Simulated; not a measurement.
Diborane 1,2-di Me (C2H10B2). Total charge 0; singlet. Geometry PBE0-D4/def2-SVP; atoms count from 1.

```
atom   x (Å)   y (Å)   z (Å)
  B1   1.067   0.043   0.439
  B2  -0.095   1.043  -0.484
  C3   0.757  -1.426   0.929
  C4  -1.539   0.551  -0.893
  H5   2.132   0.566   0.674
  H6   0.139   0.921   0.822
  H7   0.293   2.148  -0.786
  H8   0.865   0.203  -0.869
  H9   1.503  -2.125   0.517
 H10  -0.242  -1.797   0.660
 H11   0.859  -1.485   2.026
 H12  -1.657   0.600  -1.989
 H13  -2.300   1.230  -0.475
 H14  -1.781  -0.472  -0.571
```

Another isomer (singlet) lies 0.04 eV lower at PBE0-D4/def2-TZVP; other spin states weren't run for this one.

(1) Estimate the Mulliken populations from the PBE0/def2-TZVP orbitals of the program.

(2) And the Mayer bond orders between heavy atoms (over 0.3)?

## Answers

(1) 
| atom | charge (e) |
| --- | --- |
| B1 | -0.15 |
| B2 | -0.15 |
| C3 | -0.42 |
| C4 | -0.42 |
| H5 | 0.03 |
| H6 | 0.15 |
| H7 | 0.03 |
| H8 | 0.15 |
| H9 | 0.14 |
| H10 | 0.12 |
| H11 | 0.14 |
| H12 | 0.14 |
| H13 | 0.14 |
| H14 | 0.12 |
Mulliken values depend strongly on the basis.

(2) B1–B2 0.61 (1.79 Å); B1–C3 1.05 (1.58 Å); B2–C4 1.05 (1.58 Å).
